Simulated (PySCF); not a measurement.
Proton affinity of 2-fluorotoluene, site by site

System: `Cc1ccccc1F` (C7H7F). Numbering: `[CH3:1][c:2]1[cH:3][cH:4][cH:5][cH:6][c:7]1[F:8]` These are map numbers, not IUPAC locants.

Computed at ωB97X-D3(BJ)/def2-TZVP // PBE0-D3(BJ)/def2-SVP with PySCF (density fitting, grid level 2). ωB97X-D3(BJ) is ωB97X-V with D3(BJ) in place of VV10. Zero-point and thermal terms (298.15 K, 1 bar) come from unscaled PBE0-D3(BJ)/def2-SVP harmonic frequencies, with soft modes damped to free rotors in the entropy.

| site | product | PA / eV | GB / eV | gas share | above best in THF / eV | above best in cyclohexane / eV |
| --- | --- | --- | --- | --- | --- | --- |
| C4 (aromatic carbon) | `CC1=CCC=CC1=[F+]` | 8.23 | 7.92 | 98.8 % | 0.000 | 0.000 |
| C6 (aromatic carbon) | `CC1=CC=CCC1=[F+]` | 8.09 | 7.79 | 0.8 % | 0.109 | 0.115 |
| C5 (aromatic carbon) | `C[C+]1C=CCC=C1F` | 8.07 | 7.77 | 0.3 % | 0.128 | 0.137 |
| C3 (aromatic carbon) | `C[C+]1CC=CC=C1F` | 7.99 | 7.69 | < 0.1 % | 0.186 | 0.204 |
| C2 (aromatic carbon) | `C[C@H]1C=CC=CC1=[F+]` | 7.93 | 7.60 | < 0.1 % | 0.308 | 0.310 |

PA is −ΔH and GB is −ΔG of B + H⁺ → BH⁺ in the gas phase. Shares are Boltzmann weights among the listed products; an error of 10 kJ/mol changes a ratio about 56-fold. Sites whose products fell apart, merged with another or lost in a GFN2-xTB screen aren't listed. Values in solvent are IEF-PCM free energies relative to the most favourable product.

Of the listed sites C4 (aromatic carbon) is favoured in the gas phase, 0.12 eV ahead of C6 in free energy.

In THF the product from C4 is solvated 1.94 eV more strongly than the parent (electrostatics only).

In cyclohexane the product from C4 is solvated 1.13 eV more strongly than the parent (electrostatics only).

Measured values (NIST Chemistry WebBook, evaluated or the median of agreeing entries): proton affinity (−ΔH) 773 kJ/mol (computed 794, difference 20); gas-phase basicity (−ΔG) 744 kJ/mol (computed 764, difference 20). These are compared with the most favourable site that keeps the skeleton.

Note: the order of C6 and C5, of C5 and C3, of C3 and C2 is undecided: the gaps lie inside the method's error (some 10 kJ/mol, one structure a species).

Structures, frequencies and single points took 74 min of wall time on 1 thread of Arm Neoverse V1 (shared host), launched as `OMP_NUM_THREADS=1 python redox_run.py task.json out`.

Differences come from unrounded values, so a last digit can differ from that of the printed terms.
